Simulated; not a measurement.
Reactions of `CB(F)[CH2][AlH2]`.

Computed with an electronic-structure code on PBE0-D4/def2-TZVP structures; ΔE is electronic, products minus reactants. CCSD(T)/CBS adds triple-zeta CCSD(T) − MP2 to the extrapolated MP2 energy (def2 sets, frozen cores). This one scheme is used for every species. Functionals use def2-TZVPP. B3LYP here is the variant with VWN-RPA as its local correlation; programs differ in this. Elements past krypton have def2 core potentials. For Ga, Y outer-core shells are correlated without core-valence functions, which leaves a few kJ/mol of doubt a bond. Scalar relativity is left out up to krypton. One conformer a species, not always the lowest. Close contacts that the SMILES don't draw, and that count in the energies: Al···F 2.01 Å in `CB(F)[NH][AlH2]`; Al···F 2.07 Å in `CC(F)[BH][AlH2]`.

```tsv
reaction	CCSD/CBS(def2) (kJ/mol)	MP2/CBS(def2) (kJ/mol)	r2SCAN-D4 (kJ/mol)	B3LYP-D4 (kJ/mol)	CCSD(T)/CBS(def2) (kJ/mol)
`CB(F)[CH2][AlH2]` + `CB(N)F` → `CB(F)[NH][AlH2]` + `CB(C)F`	-73	-74	-72	-66	-74
`CB(F)[CH2][AlH2]` → `FBC[CH2][AlH2]`	103	101	106	105	102
`CB(F)[CH2][AlH2]` → `[CH3][AlH][B](C)F`	78	85	81	76	78
`CB(F)[CH2][AlH2]` → `CB[CH](F)[AlH2]`	279	279	262	270	271
`CB(F)[CH2][AlH2]` + `[SiH3][CH2][GaH2]` → `[AlH2][CH2][GaH2]` + `CB(F)C[SiH3]`	0	0	0	1	0
`CB(F)[CH2][AlH2]` + `O[SiH]([SiH3])Cl` → `[AlH2][SiH]([SiH3])Cl` + `CB(F)CO`	225	242	223	218	225
`CB(F)[CH2][AlH2]` + `OCS` → `[AlH2][CH2]OCS` + `CBF`	123	128	124	113	123
`CB(F)[CH2][AlH2]` + `C[O][Y]([CH3])[F]` → `COB(F)[CH2][AlH2]` + `[CH3][Y]([CH3])[F]`	75	80	73	76	75
`CB(F)[CH2][AlH2]` → `CC(F)[BH][AlH2]`	324	340	321	320	322
`CB(F)[CH2][AlH2]` + `CC(=O)O` → `CB(F)OC(C)=O` + `[CH3][AlH2]`	-79	-75	-76	-80	-77
```

Largest T1 diagnostic: 0.015, for `CC(=O)O`.

Wall-clock times of runs on species here (7 to 13 atoms): PBE0-D4/def2-TZVPP single point (23 runs), 1.1 to 6.5 s each on 2 to 4 threads, plus one NVIDIA H100 GPU for one of the runs; PBE0-D4/def2-TZVP vibrational analysis (17 runs), 35 s to 4.3 min each on 2 to 4 threads. They ran on various AMD EPYC, Arm Neoverse and Intel Xeon processors (where recorded). Some hosts and some GPUs were shared, and the program was a development build.
